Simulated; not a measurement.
Basis sets compared for Ag(pzH)Br (C3H4AgBrN2). Total charge 0; singlet. Geometry PBE0-D4/def2-SVP. The program on 4 threads of Arm Neoverse V1 on a shared host; times are rough, and most runs start from earlier orbitals.

Cartesian coordinates in Å:
```
Ag -0.849 -1.475 -2.059
Br -1.551 -2.913 -3.847
C -0.375 1.062 -0.225
C 0.231 1.449 0.981
C 0.789 0.286 1.480
N -0.198 -0.239 -0.441
N 0.506 -0.689 0.597
H -0.930 1.662 -0.944
H 0.259 2.439 1.427
H 1.358 0.086 2.385
H 0.760 -1.668 0.645
```

In the def2 sets Ag takes a core potential, while STO-3G treats all electrons; there is no spin–orbit coupling. Another isomer (singlet) lies 0.22 eV lower at PBE0-D4/def2-TZVP; other spin states weren't run for this one.

STO-3G and 6-31G are all-electron sets without relativity, so their totals don't compare with the def2 sets.

Binding counts from free atoms (Ag doublet, Br doublet, C triplet, N quartet, H doublet) in the same basis, without a counterpoise term.

```
           level  functions  energy (Eh)  HOMO (eV)  LUMO (eV)  binding per atom (eV)  wall time
       HF/STO-3G         74   -7913.3020      -4.40       5.59                      –      1.3 s
 PBE-D4/def2-SVP        153   -2946.2959      -5.08      -1.92                   4.36      2.9 s
PBE0-D4/def2-SVP        153   -2946.3765      -6.22      -1.01                   4.22      4.7 s
```

Q: Estimate the rows for HF/def2-TZVP, PBE-D4/def2-TZVP (with forces), PBE0-D4/def2-TZVP.

A: 
```csv
level,functions,energy (Eh),HOMO (eV),LUMO (eV),binding per atom (eV),wall time
HF/def2-TZVP,267,-2943.4954,-8.97,1.81,2.72,9 s
PBE-D4/def2-TZVP (with forces),267,-2946.8905,-5.26,-2.04,4.29,6 s
PBE0-D4/def2-TZVP,267,-2946.9673,-6.38,-1.11,4.16,9.5 s
```
